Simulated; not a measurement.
The numbers below are computed, except where a source is named.
Species: the polonium ion Po1.75+. Configuration: [Hg] 6p(up 2.25, down 0) (fractional occupations, a model configuration).

Code: a radial shooting solver on a logarithmic mesh with Libxc functionals. Model: scalar-relativistic Kohn-Sham, PBE, spin-polarised, spherical densities, finite nucleus; Fermi nuclear charge, rms radius 5.5628 fm.

Energy parts (hartree):
part                       energy
total                 -22184.7003
kinetic                25233.6089
electron-nucleus      -55456.2933
Hartree                 8440.2597
exchange-correlation    -402.2756

Orbitals (lengths in bohr, moments of r in powers of bohr; <r^-3> diverges for s and p1/2):
orbital  occ.  eigenvalue (hartree)  <r^-3>
1s up       1             -3426.009       -
1s down     1             -3426.008       -
2s up       1             -618.8708       -
2s down     1             -618.8703       -
2p up       3             -528.2146   32570
2p down     3             -528.2135   32570
3s up       1             -150.6457       -
3s down     1             -150.6448       -
3p up       3             -124.8214    7625
3p down     3             -124.8204    7625
3d up       5             -99.22499   911.3
3d down     5             -99.22408   911.3
4s up       1             -35.47946       -
4s down     1             -35.47795       -
4p up       3             -27.01561    1901
4p down     3             -27.01400    1901
4d up       5             -17.44712   202.3
4d down     5             -17.44530   202.3
4f up       7              -6.94389   42.12
4f down     7              -6.94181   42.13
5s up       1              -6.89177       -
5s down     1              -6.88732       -
5p up       3              -4.48257   374.7
5p down     3              -4.47801   374.9
5d up       5              -1.80170   27.47
5d down     5              -1.78942   27.81
6s up       1              -1.18600       -
6s down     1              -1.12889       -
6p up    2.25              -0.72719   42.51
6p down     0              -0.66164   42.88

The highest occupied level is 6p up at -19.788 eV. The electron density at the nucleus is 3.488e+06 e/bohr^3 (large components only). The spin density at the nucleus is -16.60 e/bohr^3 (1s -1.00, 2s 0.36, 3s 0.35, 4s 0.15, 5s 0.84, 6s -17.29).

Run time: the calculation behind this took 0.38 s on one thread of Arm Neoverse N1. The host was shared with other jobs, which can slow a run.
